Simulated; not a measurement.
Reactions of `C=N[SiH2]Cl`.

Gas-phase electronic energies from the program, PBE0-D4/def2-TZVP geometries. CBS: MP2 limit from def2 TZ/QZ plus the TZ coupled-cluster correction, frozen cores. This one scheme is used for every species. DFT in def2-TZVPP. For Ge outer-core shells are correlated without core-valence functions, which leaves a few kJ/mol of doubt a bond. Scalar relativity is left out up to krypton. One conformer a species, not always the lowest.

```tsv
reaction	PBE-D4 (eV)	r2SCAN-D4 (eV)	MP2/CBS(def2) (eV)	ωB97M-V (eV)
`C=N[SiH2]Cl` + `NC=O` → `NC(=O)[SiH2]Cl` + `C=N`	0.53	0.61	0.66	0.62
`C=N[SiH2]Cl` + `[OH][GeH3]` → `Cl[SiH2][O][GeH3]` + `C=N`	-0.62	-0.70	-0.73	-0.73
`C=N[SiH2]Cl` + `O[SiH3]` → `C=N[SiH2]O[SiH3]` + HCl	-0.02	-0.09	-0.09	-0.11
`C=N[SiH2]Cl` + `FCS` → `FCS[SiH2]Cl` + `C=N`	-0.13	-0.08	-0.09	-0.07
`C=N[SiH2]Cl` + `CC(N)=O` → `CC(=O)N[SiH2]Cl` + `C=N`	-0.07	-0.08	-0.13	-0.13
`C=N[SiH2]Cl` + `CNC(C)C` → `CC(C)N(C)[SiH2]Cl` + `C=N`	-0.14	-0.12	-0.18	-0.16
```

**Question.** Give the CCSD(T)/CBS values in the same order. (An estimate is asked.)

**Answer.** Computed: 0.61, -0.76, -0.14, -0.09, -0.16, -0.18 eV.

Largest T1 diagnostic: 0.016, for `NC=O`.

Wall times of runs on species here: PBE0-D4/def2-TZVP vibrational analysis (11 runs), 1.5 s to 7.6 min each. They ran on 2 to 4 threads of various AMD EPYC, Arm Neoverse and Intel Xeon processors (where recorded). Some shared hosts; development build.
